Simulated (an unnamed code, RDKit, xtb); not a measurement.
Species: ethoxy(trimethyl)silane, C5H14OSi (charge 0, singlet). SMILES: C[Si](C)(OCC)C

Atoms: C1, C2, O3, Si4, C5, C6, C7, H8, H9, H10, H11, H12, H13, H14, H15, H16, H17, H18, H19, H20, H21. Bonds: C1-C2, C1-H8, C1-H9, C1-H10, C2-O3, C2-H11, C2-H12, O3-Si4, Si4-C5, Si4-C6, Si4-C7, C5-H13, C5-H14, C5-H15, C6-H16, C6-H17, C6-H18, C7-H19, C7-H20, C7-H21.

Optimised bond lengths (Å) and angles (degrees) at several levels: GFN-FF with xtb; MMFF94 with RDKit; UFF with RDKit; GFN1-xTB with xtb; GFN2-xTB with xtb; B3LYP-D3(BJ)/def2-TZVP with the unnamed code.

| coordinate | GFN-FF | MMFF94 | UFF | GFN1-xTB | GFN2-xTB | B3LYP-D3(BJ)/def2-TZVP |
|---|---|---|---|---|---|---|
| C1-C2 | 1.516 | 1.518 | 1.521 | 1.525 | 1.521 | ___ |
| C1-H8 | 1.091 | 1.095 | 1.111 | 1.090 | 1.087 | ___ |
| C1-H10 | 1.092 | 1.094 | 1.111 | 1.090 | 1.087 | ___ |
| C2-O3 | 1.405 | 1.424 | 1.408 | 1.407 | 1.402 | ___ |
| C2-H11 | 1.098 | 1.097 | 1.113 | 1.100 | 1.097 | ___ |
| O3-Si4 | 1.684 | 1.678 | 1.736 | 1.610 | 1.633 | ___ |
| Si4-C5 | 1.870 | 1.882 | 1.867 | 1.921 | 1.897 | ___ |
| Si4-C6 | 1.870 | 1.880 | 1.871 | 1.920 | 1.911 | ___ |
| C2-C1-H8 | 110.7 | 110.6 | 110.0 | 110.1 | 109.9 | ___ |
| C2-C1-H10 | 112.3 | 110.9 | 109.8 | 109.8 | 110.1 | ___ |

Task: Complete the blanks.

Result: 
- C1-C2, B3LYP-D3(BJ)/def2-TZVP: 1.515
- C1-H8, B3LYP-D3(BJ)/def2-TZVP: 1.091
- C1-H10, B3LYP-D3(BJ)/def2-TZVP: 1.092
- C2-O3, B3LYP-D3(BJ)/def2-TZVP: 1.419
- C2-H11, B3LYP-D3(BJ)/def2-TZVP: 1.097
- O3-Si4, B3LYP-D3(BJ)/def2-TZVP: 1.657
- Si4-C5, B3LYP-D3(BJ)/def2-TZVP: 1.866
- Si4-C6, B3LYP-D3(BJ)/def2-TZVP: 1.875
- C2-C1-H8, B3LYP-D3(BJ)/def2-TZVP: 110.4
- C2-C1-H10, B3LYP-D3(BJ)/def2-TZVP: 110.5
